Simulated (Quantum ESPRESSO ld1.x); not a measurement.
Po3+, configuration [Hg] 6p1. Method: Dirac Kohn-Sham, PW91, spin-unpolarised, spherical densities, point nucleus; open shells fill j = l - 1/2 first; computed with ld1.x of Quantum ESPRESSO 7.5.

Radial electron density D(r) = 4 pi r^2 rho(r):

| r (bohr) | D(r) (e/bohr) |
|---|---|
| 0.001984 | 36.14 |
| 0.002309 | 43.48 |
| 0.002688 | 51.85 |
| 0.00313 | 61.19 |
| 0.003643 | 71.34 |
| 0.004208 | 81.45 |
| 0.004899 | 92.24 |
| 0.005703 | 102.6 |
| 0.006639 | 111.7 |
| 0.007667 | 118.6 |
| 0.008926 | 123.3 |
| 0.01039 | 124.8 |
| 0.0121 | 123.1 |
| 0.01408 | 119.1 |
| 0.01626 | 114.4 |
| 0.01893 | 110.6 |
| 0.02204 | 110.5 |
| 0.02566 | 115.8 |
| 0.02987 | 126.6 |
| 0.0345 | 139.8 |
| 0.04016 | 152.5 |
| 0.04676 | 158.7 |
| 0.05443 | 155.2 |
| 0.06337 | 143.8 |
| 0.07318 | 131.7 |
| 0.08519 | 126.1 |
| 0.09918 | 132.1 |
| 0.1155 | 144.5 |
| 0.1344 | 150.6 |
| 0.1552 | 141.1 |
| 0.1807 | 117.3 |
| 0.2104 | 94.30 |
| 0.2449 | 86.90 |
| 0.2851 | 94.74 |
| 0.3293 | 102.5 |
| 0.3833 | 96.96 |
| 0.4463 | 76.89 |
| 0.5195 | 53.60 |
| 0.6048 | 37.66 |
| 0.6985 | 30.84 |
| 0.8132 | 27.65 |
| 0.9467 | 23.89 |
| 1.102 | 18.54 |
| 1.273 | 13.26 |
| 1.482 | 8.740 |
| 1.725 | 5.569 |
| 2.008 | 3.419 |
| 2.338 | 1.941 |
| 2.7 | 1.006 |
| 3.143 | 0.4241 |
| 3.659 | 0.1466 |
| 4.26 | 0.03996 |
| 4.959 | 0.007733 |
| 5.727 | 0.001152 |
| 6.667 | 0.0001052 |

D(r) has 4 maxima, at r = 0.0103, 0.0479, 0.133, 0.337 bohr, and minima at 0.0205, 0.0852, 0.241 bohr, inside which lie 2.04, 11.04, 30.11 electrons.

Timing: the calculation behind this took 0.94 s of wall time on one thread (processor not recorded).
